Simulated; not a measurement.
Reactions of CH$_{5}$InO$_{2}$, SMILES `O[CH2][InH][OH]`.

Calculated with an electronic-structure code (gas phase, PBE0-D4/def2-TZVP geometries, no zero-point term in ΔE). CCSD(T)/CBS is the MP2 limit (def2-TZVPP, def2-QZVPP) plus CCSD(T) − MP2 in def2-TZVPP, frozen cores. This one scheme is used for every species. DFT in def2-TZVPP. Open shells (•) are unrestricted, without spin–orbit coupling. def2 core potentials past Kr. For I, In outer-core shells are correlated without core-valence functions, which leaves a few kJ/mol of doubt a bond. One conformer a species, not always the lowest.

```
                                               reaction  B2PLYP (eV)  PBE0-D4 (eV)  PBE-D4 (eV)  ωB97X-V (eV)
           `O[CH2][InH][OH]` → `[CH2]O`• + `[OH][InH]`•         2.26          2.31         2.31          2.46
          `O[CH2][InH][OH]` + H₂ → `[OH][InH2]` + CH₃OH        -0.49         -0.47        -0.36         -0.52
`O[CH2][InH][OH]` → `[CH2]` (triplet) + `[OH][InH][OH]`         3.22          3.39         3.52          3.44
        `O[CH2][InH][OH]` + HI → `O[CH2][InH][I]` + H₂O        -1.17         -1.30        -1.19         -1.18
`O[CH2][InH][OH]` + SiH₄ → `[OH][InH][CH2][SiH3]` + H₂O        -1.10         -1.14        -1.05         -1.10
       `O[CH2][InH][OH]` + H–F → `[OH][InH][F]` + CH₃OH        -0.97         -0.84        -0.82         -1.00
```

Q: Give the CCSD(T)/CBS values in the same order. (Estimate.)

A: the program gave: 2.56, -0.41, 3.30, -1.25, -1.25, -0.87 eV.

Largest T1 diagnostic: 0.021, for `[OH][InH]`•.

Wall times of runs on species here (2 to 11 atoms): PBE0-D4/def2-TZVPP single point (15 runs), 0.05 to 3.5 s each; PBE0-D4/def2-TZVP vibrational analysis (14 runs), 0.15 s to 2.7 min each. They ran on 2 to 4 threads of various AMD EPYC, Arm Neoverse and Intel Xeon processors (where recorded). Some hosts were shared with other jobs. The program was a development build.
